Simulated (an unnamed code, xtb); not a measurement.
GFN2-xTB against PBE0-D3(BJ) for [Ge3]+, multiplicity 2. Each level is taken at its own relaxed geometries (xtb for GFN2-xTB; the unnamed code for the rest; where no basis is named, def2-TZVP; DFT functionals carry a dispersion term only where D3 is named).

The structure compared is the lowest at PBE0-D3(BJ) among those that both levels reach and that pass the checks made (modes over 15 cm⁻¹, clear bonding, no singlet with degenerate open orbitals and, where defined, T1 under 0.022 for singlets or 0.03 for open shells and <S²> within 0.1 of the pure value). Its geometry at PBE0-D3(BJ):

```xyz
3

Ge    -0.5625     0.0000    -1.7014
Ge     1.1255     0.0000     0.0002
Ge    -0.5631     0.0000     1.7012
```
Charge +1, spin multiplicity 2.

At PBE0-D3(BJ) another end (planar, 3 bonds (3 Ge with 2 neighbours); C2v) lies 3.3 kcal/mol lower; it is left out because it fails a check (<S²> = 1.316).

```csv
quantity,GFN2-xTB,PBE0-D3(BJ),GFN2-xTB − PBE0-D3(BJ)
mean Ge–Ge bond (Å),2.399,2.397,+0.002
highest mode (cm⁻¹),264,283,-19
harmonic zero-point energy (kcal/mol),0.83,0.90,-0.06
```

The ab initio and DFT runs are unrestricted. Only some starts were tried; other isomers or loose complexes may lie lower. Modes are matched by rank, not by symmetry. 

PBE0-D3(BJ) is itself an approximate functional, so these are differences between two approximations. Differences are taken before rounding.
Like structures have the same bonds, angles within 12° and torsions within 30°; open shells and d-metal species must also agree within 0.045 Å and 12 % in the top mode, and such a diatomic may not be both longer by over 0.015 Å and stiffer by over 3 % at one level, to screen out the grossest mismatches of electronic state.
The multiplicity was held at 2; other spin states were not compared, and one may lie lower.
GFN2-xTB: This xTB method has no spin polarisation; the multiplicity only sets the occupations.
Bonds are judged by distance (1.2 times the sum of covalent radii, 1.32 for bridging hydrogen, 1.5 where pieces are held stiffly; atoms across a flat four-ring of two O, N, S or halogen bridges, and doubly bridged s-block atoms, are not joined).
